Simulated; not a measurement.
Reactions of C$_{4}$H$_{8}$Cl$_{2}$ (`CC(Cl)CCCl`).

Calculated with an electronic-structure code (gas phase, PBE0-D4/def2-TZVP geometries, no zero-point term in ΔE). CCSD(T)/CBS adds triple-zeta CCSD(T) − MP2 to the extrapolated MP2 energy (def2 sets, frozen cores). This one scheme is used for every species, atoms too. Functionals use def2-TZVPP. Open shells (•) are unrestricted, without spin–orbit coupling. Spin–orbit coupling would lower the free atoms: a little for C, Cl. Bonds to Br are less sure, by a few kJ/mol each and by 10 to 20 or more in all where they break to atoms, as the def2 sets lack core-valence functions. Scalar relativity is left out up to krypton. One conformer a species, not always the lowest.

```json
{"reaction": "`CC(Cl)CCCl` + `C[SiH3]` → `C[SiH2]CCCl` + `CCCl`", "CCSD(T)/CBS(def2) (kJ/mol)": "?"}
{"reaction": "`CC(Cl)CCCl` → `ClCCCCCl`", "CCSD(T)/CBS(def2) (kJ/mol)": "9"}
{"reaction": "`CC(Cl)CCCl` + CH₃OH → `COC(C)Cl` + `CCCl`", "CCSD(T)/CBS(def2) (kJ/mol)": "13"}
{"reaction": "`CC(Cl)CCCl` → 4 C• + 2 Cl• + 8 H•", "CCSD(T)/CBS(def2) (kJ/mol)": "?"}
{"reaction": "`CC(Cl)CCCl` + HBr → `CC(Cl)Br` + `CCCl`", "CCSD(T)/CBS(def2) (kJ/mol)": "?"}
{"reaction": "`CC(Cl)CCCl` + H–F → `FCCCl` + `CCCl`", "CCSD(T)/CBS(def2) (kJ/mol)": "62"}
{"reaction": "`CC(Cl)CCCl` + H₂ → `ClCCCCl` + CH₄", "CCSD(T)/CBS(def2) (kJ/mol)": "-54"}
{"reaction": "`CC(Cl)CCCl` + H–F → `CC(Cl)CF` + `CCl`", "CCSD(T)/CBS(def2) (kJ/mol)": "56"}
{"reaction": "`CC(Cl)CCCl` + H₂ → `CCC(C)Cl` + HCl", "CCSD(T)/CBS(def2) (kJ/mol)": "-79"}
{"reaction": "`CC(Cl)CCCl` + `N[SiH2]F` → `N[SiH](F)CCl` + `CC(C)Cl`", "CCSD(T)/CBS(def2) (kJ/mol)": "-29"}
```

Question: Fill in the missing values. (An estimate is asked.)

Answer: Computed: `CC(Cl)CCCl` + `C[SiH3]` → `C[SiH2]CCCl` + `CCCl`: -21.4 kJ/mol; `CC(Cl)CCCl` → 4 C• + 2 Cl• + 8 H•: +5283.5 kJ/mol; `CC(Cl)CCCl` + HBr → `CC(Cl)Br` + `CCCl`: +29.1 kJ/mol.

Largest T1 diagnostic: 0.011, for `N[SiH2]F`.

Wall times of runs on species here (2 to 14 atoms): PBE0-D4/def2-TZVPP single point (21 runs), 0.05 to 4.6 s each on 2 to 4 threads, plus one NVIDIA H100 GPU for 2 of the runs; PBE0-D4/def2-TZVP vibrational analysis (18 runs), 0.15 s to 3.9 min each on 2 to 4 threads, plus one NVIDIA H100 GPU for 2 of the runs. They ran on various AMD EPYC and Arm Neoverse processors (where recorded). Some hosts and some GPUs were shared with other jobs. The program was a development build.
